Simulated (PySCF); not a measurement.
Structure with atom numbers: `[cH:1]1[cH:2][cH:3][c:4]2[o:5][cH:6][cH:7][c:8]2[cH:9]1`; H(Xn) means a hydrogen on atom n.

GIAO PBE0/pcSseg-1 shifts (PySCF 2.14, gas phase, non-relativistic, equivalent atoms averaged), each against references optimised in the same way as the molecule (TMS, H2O).

On the GFN2-xTB geometry: C4 160.8, C6 150.7, C8 134.1, C2 128.6, C1 127.9, C9 126.2, C3 116.7, C7 113.2, O5 260.3, H(C9) 8.02, H(C3) 7.76, H(C6) 7.75, H(C2) 7.63, H(C1) 7.59, H(C7) 7.05 ppm.

Problem. What changes on the PBE0-D3(BJ)/def2-SVP geometry?

Solution. 
```csv
atoms,δ (ppm),change
C4,158.2,-2.6
C6,149.6,-1.1
C8,131.7,-2.4
C2,129.2,+0.6
C1,128.1,+0.2
C9,126.4,+0.2
C3,116.4,-0.3
C7,111.9,-1.3
O5,262.5,+2.2
H(C9),7.82,-0.20
H(C3),7.63,-0.13
H(C6),7.57,-0.18
H(C2),7.44,-0.19
H(C1),7.41,-0.18
H(C7),6.91,-0.14
```

Bonds between heavy atoms that differ most (equivalent bonds averaged): C9–C1 1.378 → 1.389 Å, C2–C3 1.380 → 1.391 Å, C7–C8 1.430 → 1.441 Å, C1–C2 1.396 → 1.407 Å, C8–C9 1.393 → 1.402 Å. Mean change of bonds to hydrogen: C–H +0.014 Å.

Of two timed runs behind this (PBE0/pcSseg-1 NMR shielding; inputs of 15 atoms), the shorter needed 19 s of wall time and the longer 26 s, on one thread (processor not recorded).
